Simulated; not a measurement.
Species: the protactinium ion Pa51+. Configuration: [Kr] 4d4 (the NIST ground configuration).

Method: non-relativistic Kohn-Sham, LB94 model potential, spin-polarised, spherical densities, point nucleus; open shells are filled with parallel spins first (spin-orbit coupling, left out, can overturn this in heavy ions); relativity is left out, which matters for an element this heavy; computed with a radial shooting solver on a logarithmic mesh with Libxc functionals.

Energy parts (Ry):
| part | energy |
|---|---|
| kinetic | 46299.1395 |
| electron-nucleus | -101320.3539 |
| Hartree | 9403.5102 |
(The LB94 potential has no energy functional, so no total or exchange-correlation energy is given.)

Orbitals (lengths in bohr, moments of r in powers of bohr; r(max) is where P^2 peaks):
orbital  occ.  eigenvalue (Ry)      <r^2>   r(max)       <r^4>
1s down     1        -7426.582  0.0003684  0.01103   3.414e-07
1s up       1        -7426.558  0.0003684  0.01103   3.414e-07
2s up       1        -1444.992   0.005650  0.05967  0.00005326
2s down     1        -1444.769   0.005648  0.05967  0.00005323
2p up       3        -1404.563   0.004147  0.04618  0.00003300
2p down     3        -1404.447   0.004146  0.04617  0.00003298
3s down     1        -500.1230    0.03311   0.1604    0.001603
3s up       1        -500.0761    0.03310   0.1603    0.001604
3p up       3        -480.8796    0.03013   0.1502    0.001383
3p down     3        -480.8436    0.03015   0.1503    0.001383
3d up       5        -445.4666    0.02272   0.1169   0.0008716
3d down     5        -445.2253    0.02275   0.1170   0.0008733
4s up       1        -239.2874     0.1262   0.3318     0.02187
4s down     1        -238.5125     0.1261   0.3316     0.02188
4p up       3        -230.4870     0.1234   0.3262     0.02127
4p down     3        -229.7320     0.1234   0.3259     0.02127
4d up       4        -214.8158     0.1147   0.3082     0.01907
4d down     0        -214.1632     0.1144   0.3077     0.01902

The highest occupied level is 4d up at -2922.7 eV. Summed over all electrons, <r^2> = 1.963 bohr^2, which gives a Langevin (diamagnetic) susceptibility term of -1.55 x 10^-6 cm^3/mol. For comparison, the ionisation energy in NIST's Atomic Spectra Database is 2968 eV (theoretical). In exact Kohn-Sham theory the highest level is minus the ionisation energy, but local and semilocal functionals leave it too shallow, through self-interaction and a potential that decays too fast; potentials with the right tail come closer.

The run behind this took 0.14 s of wall time on one thread (processor not recorded).
